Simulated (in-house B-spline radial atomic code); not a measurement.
A calculation on At2+: its settings, and results tabulated from the run. Method: scalar-relativistic (X2C) HSE06, spin-polarised, spherical fractional occupations, exact exchange averaged over the configuration, Fermi nucleus of rms radius 5.53912 fm. Calculated with a B-spline radial code for spherical atoms.

Command:
```bash
python run_scf.py task.json out
```
Settings (nuclear radius in fm, mass in u):
```
Z                85
configuration    [Xe] 4f14 5d10 6s2 6p3
hamiltonian      x2c
method           hse06
spin_polarised   True
nucleus          fermi
rms_radius       5.53912
atomic_mass      209.98715
speed_of_light   137.035999084
exact_exchange   averaged over the configuration
```

Output (hartree, bohr):
```
 radial grid: 80 intervals, B-splines of order 8, outer radius 60 bohr

 iter        energy (Eh)    residual
    1      -22870.936414    1.02e+00
    2      -22872.092957    1.24e-01
    3      -22872.293301    2.77e-02
    4      -22872.299633    1.24e-02
    5      -22872.300381    1.61e-03
    6      -22872.300459    5.44e-04
    7      -22872.300465    2.29e-05
    8      -22872.300465    1.25e-05
    9      -22872.300465    7.49e-07

 total energy                    -22872.30047
 kinetic                           27001.2840
 electron-nucleus                 -58160.5971
 Hartree                            8707.1482
 exact exchange                     -102.2823
 exchange-correlation               -317.8532

 orbital      occ     eigenvalue          <r>       <r^2>       <1/r>       r_max
 1s up      1.000     -3517.1904    0.0143949 0.000295534     121.208    0.008267
 1s down    1.000     -3517.1872    0.0143949 0.000295534     121.208    0.008267
 2s up      1.000      -639.5687    0.0633603  0.00482431      28.698     0.05411
 2s down    1.000      -639.5676    0.0633602   0.0048243      28.698     0.05411
 2p up      3.000      -547.3309     0.058102  0.00414937     22.3022      0.0448
 2p down    3.000      -547.3284    0.0581022  0.00414939     22.3021      0.0448
 3s up      1.000      -157.3137      0.16522   0.0313846     10.2354      0.1534
 3s down    1.000      -157.3116      0.16522   0.0313846     10.2353      0.1534
 3p up      3.000      -130.8985     0.167413   0.0326293      8.5613      0.1537
 3p down    3.000      -130.8956     0.167414   0.0326297     8.56119      0.1537
 3d up      5.000      -103.6896     0.152778   0.0273164     7.84408      0.1256
 3d down    5.000      -103.6878     0.152778   0.0273163     7.84409      0.1256
 4s up      1.000       -37.9762     0.363164    0.148984     4.27989       0.344
 4s down    1.000       -37.9721     0.363166    0.148984     4.27973       0.344
 4p up      3.000       -29.2322     0.386892    0.170193     3.67299      0.3629
 4p down    3.000       -29.2276     0.386895    0.170192     3.67284      0.3629
 4d up      5.000       -19.0579     0.406192    0.190277     3.26553      0.3689
 4d down    5.000       -19.0544     0.406152    0.190237     3.26579      0.3689
 5s up      1.000        -7.7691     0.791606    0.701185     1.78693      0.7386
 5s down    1.000        -7.7566     0.791888    0.701603     1.78595      0.7388
 5p up      3.000        -5.2098     0.894079    0.899314     1.50814      0.8187
 5p down    3.000        -5.1975     0.893883    0.898434     1.50761      0.8193
 4f up      7.000        -8.0993     0.417689    0.206955     2.88177      0.3281
 4f down    7.000        -8.0958     0.417622    0.206883     2.88213      0.3281
 5d up      5.000        -2.2431      1.12244     1.44525     1.16964      0.9656
 5d down    5.000        -2.2245      1.11231     1.41537     1.17838      0.9642
 6s up      1.000        -1.4582      1.90759     4.06739     0.68238       1.714
 6s down    1.000        -1.3427      1.88474     3.97929     0.69548       1.691
 6p up      3.000        -0.9177      2.33773     6.12522    0.541695       2.072
```

Time taken, with all properties: 4.2 s on 1 thread of Intel(R) Xeon(R) 6975P-C, with other jobs on the host.

One-electron X2C: radii and densities carry no picture-change correction, so inner-shell <1/r> comes out high (for 1s by about 2 % at Z = 33, 5 % at 54, 10 % at 75, 30 % at 118) and <r> low.
